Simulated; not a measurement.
Input (B3LYP-D3(BJ)/def2-TZVP):

Input:
```yaml
crystal:
  periodic: [false, false, false]
  atoms:
    - {symbol: O, position_ang: [0.08564013, -0.03847728, -0.93096570]}
    - {symbol: Te, position_ang: [-0.05593603, 0.03886858, 0.86660940]}
basis:
  gaussian:
    orbitals: def2-TZVP
hamiltonian:
  xc: b3lyp
  dispersion: d3bj
magnetization: {spin_polarized: true, initial_magnetization: 2}
relax: {f_tol: 0.002, max_steps: 150}
```

End of the output:

```
mean field -9342.25158012 eV, -343.3214131640 hartree, gradient 1.1e-5 eV, S^2 2.009821; 0 other end points of the search recorded, 0 dependent functions left out
the calculation of the forces begins
reference -9342.25174786 eV, -343.3214193282 hartree; 17, 15 occupied and 64, 66 virtual orbitals, 574 factors
relax step   4: F+E_penalty+E_count = -9342.29240641 eV  Δ(F+E_penalty+E_count) = -1.024e-7 eV  max|allowed force component| = 8.670e-4 eV/Å  Δτ_max = 0.0001 Å  (37 SCF iters, accepted)
integrals: 0.02 GiB planned
574 factors; their error is unknown
mean field: 0.24 GiB planned
mean field evaluation 64: about -9342.2516 eV, gradient 2.0e-4 eV
mean field -9342.25158012 eV, -343.3214131640 hartree, gradient 1.1e-5 eV, S^2 2.009821; 1 other end points of the search recorded, 0 dependent functions left out
the calculation of the forces begins
reference -9342.25174786 eV, -343.3214193282 hartree; 17, 15 occupied and 64, 66 virtual orbitals, 574 factors
Total energy: -9342.29257415 eV, -343.3229196666 hartree
Atom 0 at     0.086587    -0.038994    -0.942985 Å, force    -0.000068     0.000037     0.000867 eV/Å
Atom 1 at    -0.056883     0.039386     0.878629 Å, force     0.000068    -0.000037    -0.000867 eV/Å
Dipole moment:    -0.048739     0.026627     0.618837 e Å
```
